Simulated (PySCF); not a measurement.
**Two-component Hartree-Fock for Fm⁶⁴⁺ (fermium, charge +64)**

Start: [Kr]. Calculated with PySCF 2.14 in an even-tempered Gaussian basis (18 s from 5.2 bohr⁻², ratio 2.6; 16 p from 6.7 bohr⁻², ratio 2.6; 11 d from 6.7 bohr⁻², ratio 2.6; 5 f from 6.9 bohr⁻², ratio 2.8): generalised Hartree-Fock with the X2C-1e Hamiltonian and a Gaussian nucleus; spin-orbit coupling (SO) screened by Boettger's factors.

| spinor shell | electrons | ε, screened SO (eV) | weight of nominal j (screened SO) | rms radius, screened SO (bohr) |
| --- | --- | --- | --- | --- |
| 1s1/2 | 2 | -146730.3 | 1.000 | 0.0134 |
| 2s1/2 | 2 | -31698.1 | 1.000 | 0.0542 |
| 2p1/2 | 2 | -30774.4 | 1.000 | 0.0450 |
| 2p3/2 | 4 | -24923.8 | 1.000 | 0.0556 |
| 3s1/2 | 2 | -11054.1 | 1.000 | 0.137 |
| 3p1/2 | 2 | -10645.0 | 1.000 | 0.129 |
| 3p3/2 | 4 | -9203.0 | 1.000 | 0.149 |
| 3d3/2 | 4 | -8595.6 | 1.000 | 0.128 |
| 3d5/2 | 6 | -8314.9 | 1.000 | 0.133 |
| 4s1/2 | 2 | -5265.5 | 1.000 | 0.277 |
| 4p1/2 | 2 | -5072.6 | 1.000 | 0.271 |

Problem. Where does 4p3/2 lie, and what is the 4p spin-orbit splitting (screened SO)?

Solution. At -4586.3 eV, 486.24 eV above 4p1/2.

```csv
quantity,screened SO
E (hartree),-31348.00550
M_J,0
⟨J²⟩,0.000
⟨L²⟩,0.323
⟨S²⟩,0.323
```

Breit and QED terms are absent; they matter most for the inner s and p1/2 levels.

Densities and radii are taken from the X2C orbitals without a picture-change correction, which distorts them close to the nucleus.

The PySCF run behind this took 18 s of wall time on one thread of Arm Neoverse V2. The host was shared, so the time is rough. Work shared with other runs, such as the integrals, isn't counted.
